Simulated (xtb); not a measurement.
xtb input (GFN2-xTB):

```bash
xtb mol.xyz --gfn 2 --sp --chrg -1 --uhf 3
```
mol.xyz:
```
1

Pb     0.00000000     0.00000000     0.00000000
```

Output:

```
-----------------------------------------------------------
     |                   =====================                   |
     |                           x T B                           |
     |                   =====================                   |
     |                         S. Grimme                         |
     |          Mulliken Center for Theoretical Chemistry        |
     |                    University of Bonn                     |
      -----------------------------------------------------------

   xtb is free software: you can redistribute it and/or modify it under
   the terms of the GNU Lesser General Public License as published by
   the Free Software Foundation, either version 3 of the License, or
   (at your option) any later version.

   xtb is distributed in the hope that it will be useful,
   but WITHOUT ANY WARRANTY; without even the implied warranty of
   MERCHANTABILITY or FITNESS FOR A PARTICULAR PURPOSE.  See the
   GNU Lesser General Public License for more details.

   Cite this work as:
   * C. Bannwarth, E. Caldeweyher, S. Ehlert, A. Hansen, P. Pracht,
     J. Seibert, S. Spicher, S. Grimme, WIREs Comput. Mol. Sci., 2020, 11,
     e01493. DOI: 10.1002/wcms.1493

   for GFN2-xTB:
   * C. Bannwarth, S. Ehlert and S. Grimme., J. Chem. Theory Comput., 2019,
     15, 1652-1671. DOI: 10.1021/acs.jctc.8b01176
   for GFN1-xTB:
   * S. Grimme, C. Bannwarth, P. Shushkov, J. Chem. Theory Comput., 2017,
     13, 1989-2009. DOI: 10.1021/acs.jctc.7b00118
   for GFN0-xTB:
   * P. Pracht, E. Caldeweyher, S. Ehlert, S. Grimme, ChemRxiv, 2019, preprint.
     DOI: 10.26434/chemrxiv.8326202.v1
   for GFN-FF:
   * S. Spicher and S. Grimme, Angew. Chem. Int. Ed., 2020, 59, 15665-15673.
     DOI: 10.1002/anie.202004239

   for ALPB and GBSA implicit solvation:
   * S. Ehlert, M. Stahn, S. Spicher, S. Grimme, J. Chem. Theory Comput.,
     2021, 17, 4250-4261. DOI: 10.1021/acs.jctc.1c00471

   for ddCOSMO and CPCM-X implicit solvation:
   * M. Stahn, S. Ehlert, S. Grimme, J. Phys. Chem. A,
     2023, XX, XXXX-XXXX. DOI: 10.1021/acs.jpca.3c04382

   for DFT-D4:
   * E. Caldeweyher, C. Bannwarth and S. Grimme, J. Chem. Phys., 2017,
     147, 034112. DOI: 10.1063/1.4993215
   * E. Caldeweyher, S. Ehlert, A. Hansen, H. Neugebauer, S. Spicher,
     C. Bannwarth and S. Grimme, J. Chem. Phys., 2019, 150, 154122.
     DOI: 10.1063/1.5090222
   * E. Caldeweyher, J.-M. Mewes, S. Ehlert and S. Grimme, Phys. Chem. Chem. Phys.
     2020, 22, 8499-8512. DOI: 10.1039/D0CP00502A

   for sTDA-xTB:
   * S. Grimme and C. Bannwarth, J. Chem. Phys., 2016, 145, 054103.
     DOI: 10.1063/1.4959605

   in the mass-spec context:
   * V. Asgeirsson, C. Bauer and S. Grimme, Chem. Sci., 2017, 8, 4879.
[...]
  23     -2.2711629  0.000000E+00  0.502E-02    0.00       0.0  T
  24     -2.2711629  0.000000E+00  0.402E-02    0.00       0.0  T
  25     -2.2711629  0.000000E+00  0.321E-02    0.00       0.0  T
  26     -2.2711629  0.000000E+00  0.257E-02    0.00       0.0  T
  27     -2.2711629  0.000000E+00  0.206E-02    0.00       0.0  T
  28     -2.2711629  0.000000E+00  0.165E-02    0.00       0.0  T
  29     -2.2711629  0.000000E+00  0.132E-02    0.00       0.0  T
  30     -2.2711629  0.000000E+00  0.105E-02    0.00       0.0  T
  31     -2.2711629  0.000000E+00  0.843E-03    0.00       0.0  T
  32     -2.2711629  0.000000E+00  0.674E-03    0.00       0.0  T
  33     -2.2711629  0.000000E+00  0.539E-03    0.00       0.0  T
  34     -2.2711629  0.000000E+00  0.431E-03    0.00       0.0  T
  35     -2.2711629  0.000000E+00  0.345E-03    0.00       0.0  T
  36     -2.2711629  0.000000E+00  0.276E-03    0.00       0.0  T
  37     -2.2711629  0.000000E+00  0.221E-03    0.00       0.0  T
  38     -2.2711629  0.000000E+00  0.177E-03    0.00       0.0  T
  39     -2.2711629  0.000000E+00  0.141E-03    0.00       0.0  T
  40     -2.2711629  0.000000E+00  0.113E-03    0.00       0.0  T
  41     -2.2711629  0.000000E+00  0.905E-04    0.00       0.0  T
  42     -2.2711629  0.000000E+00  0.724E-04    0.00       0.0  T

   *** convergence criteria satisfied after 42 iterations ***

         #    Occupation            Energy/Eh            Energy/eV
      -------------------------------------------------------------
         1        2.0000           -0.6499631             -17.6864
         2        1.0000            0.0733577               1.9962
         3        1.0000            0.0733577               1.9962
         4        1.0000            0.0733577               1.9962 (HOMO)
      -------------------------------------------------------------
                  HL-Gap           -0.0733577 Eh           -1.9962 eV
             Fermi-level           -0.1441514 Eh           -3.9226 eV

 SCC (total)                   0 d,  0 h,  0 min,  0.002 sec
 SCC setup                      ...        0 min,  0.000 sec (  4.710%)
 Dispersion                     ...        0 min,  0.000 sec (  4.029%)
 classical contributions        ...        0 min,  0.000 sec (  0.278%)
 integral evaluation            ...        0 min,  0.000 sec (  6.908%)
 iterations                     ...        0 min,  0.001 sec ( 72.701%)
 molecular gradient             ...        0 min,  0.000 sec (  6.678%)
 printout                       ...        0 min,  0.000 sec (  3.821%)

         :::::::::::::::::::::::::::::::::::::::::::::::::::::
         ::                     SUMMARY                     ::
         :::::::::::::::::::::::::::::::::::::::::::::::::::::
         :: total energy              -2.271162893667 Eh    ::
         :: gradient norm              0.000000000000 Eh/a0 ::
         :: HOMO-LUMO gap              0.000000000000 eV    ::
         ::.................................................::
         :: SCC energy                -2.271162893667 Eh    ::
         :: -> isotropic ES            0.146643545774 Eh    ::
         :: -> anisotropic ES          0.000000000000 Eh    ::
         :: -> anisotropic XC          0.000000000000 Eh    ::
         :: -> dispersion              0.000000000000 Eh    ::
         :: repulsion energy           0.000000000000 Eh    ::
         :: add. restraining           0.000000000000 Eh    ::
         :: total charge              -1.000000000000 e     ::
         :::::::::::::::::::::::::::::::::::::::::::::::::::::

           -------------------------------------------------
Note: The following floating-point exceptions are signalling: IEEE_DENORMAL
normal termination of xtb
          |                Property Printout                |
           -------------------------------------------------

    * Orbital Energies and Occupations

         #    Occupation            Energy/Eh            Energy/eV
      -------------------------------------------------------------
         1        2.0000           -0.6499631             -17.6864
         2        1.0000            0.0733577               1.9962
         3        1.0000            0.0733577               1.9962
         4        1.0000            0.0733577               1.9962 (HOMO)
      -------------------------------------------------------------
                  HL-Gap           -0.0733577 Eh           -1.9962 eV
             Fermi-level           -0.1441514 Eh           -3.9226 eV

     #   Z          covCN         q      C6AA      α(0)
     1  82 Pb       0.000    -1.000   813.505    65.876

 Mol. C6AA /au·bohr⁶  :        813.505438
 Mol. C8AA /au·bohr⁸  :     128791.092789
 Mol. α(0) /au        :         65.876055

Wiberg/Mayer (AO) data.
largest (>0.10) Wiberg bond orders for each atom

 ---------------------------------------------------------------------------
     #   Z sym  total        # sym  WBO       # sym  WBO       # sym  WBO
 ---------------------------------------------------------------------------
     1  82 Pb   0.000
 ---------------------------------------------------------------------------

molecular dipole:
                 x           y           z       tot (Debye)
 q only:        0.000       0.000       0.000
   full:        0.000       0.000       0.000       0.000
molecular quadrupole (traceless):
                xx          xy          yy          xz          yz          zz
 q only:        0.000       0.000       0.000       0.000       0.000       0.000
  q+dip:        0.000       0.000       0.000       0.000       0.000       0.000
   full:        0.000       0.000       0.000       0.000       0.000       0.000

           -------------------------------------------------
          | TOTAL ENERGY               -2.271162893667 Eh   |
          | GRADIENT NORM               0.000000000000 Eh/α |
          | HOMO-LUMO GAP              -1.996163441498 eV   |
           -------------------------------------------------

------------------------------------------------------------------------
------------------------------------------------------------------------
 total:
 SCF:
```

The printed HOMO-LUMO gaps have no physical meaning here. In quartet Pb⁻ (6s² 6p³) all four orbitals of the minimal valence basis are occupied, so there is no LUMO, and the -1.996 eV is just the HOMO energy with its sign reversed.
